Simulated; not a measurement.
Am4+, configuration [Hg] 5f5 6p5.5 7p0.5 (fractional occupations, a model configuration). Calculated with a radial shooting solver on a logarithmic mesh with Libxc functionals: scalar-relativistic Kohn-Sham, MS2 meta-GGA, spin-unpolarised, spherical densities, finite nucleus; meta-GGA in the generalised Kohn-Sham scheme; Fermi nuclear charge, rms radius 5.9048 fm.

Unscreened Slater integrals over Kohn-Sham orbitals (hartree).

| integral | value |
|---|---|
| F0(7p,7p) | 0.25686 |
| F2(7p,7p) | 0.14294 |
| F0(7p,5f) | 0.32695 |
| F2(7p,5f) | 0.073342 |
| G2(7p,5f) | 0.019658 |
| G4(7p,5f) | 0.018203 |
| F0(7p,6p) | 0.31469 |
| F2(7p,6p) | 0.097372 |
| G0(7p,6p) | 0.017586 |
| G2(7p,6p) | 0.025499 |
| F0(7p,6s) | 0.32231 |
| G1(7p,6s) | 0.032578 |
| F0(5f,5f) | 0.77220 |
| F2(5f,5f) | 0.38805 |
| F4(5f,5f) | 0.25425 |
| F6(5f,5f) | 0.18690 |
| F0(5f,6p) | 0.62361 |
| F2(5f,6p) | 0.28214 |
| G2(5f,6p) | 0.18391 |
| G4(5f,6p) | 0.13750 |
| F0(5f,6s) | 0.70548 |
| G3(5f,6s) | 0.22441 |
| F0(6p,6p) | 0.55542 |
| F2(6p,6p) | 0.30657 |
| F0(6p,6s) | 0.60091 |
| G1(6p,6s) | 0.37863 |
| F0(6s,6s) | 0.66673 |

Derived for the open shells (J is the average intra-shell exchange parameter used in DFT+U). 5f: F4/F2 = 0.655, F6/F2 = 0.482, J = (286 F2 + 195 F4 + 250 F6)/6435 = 0.03221 hartree. 6p: J = F2/5 = 0.06131 hartree. 7p: J = F2/5 = 0.02859 hartree.

The calculation behind this took 0.14 s (wall time) on one thread (processor not recorded).
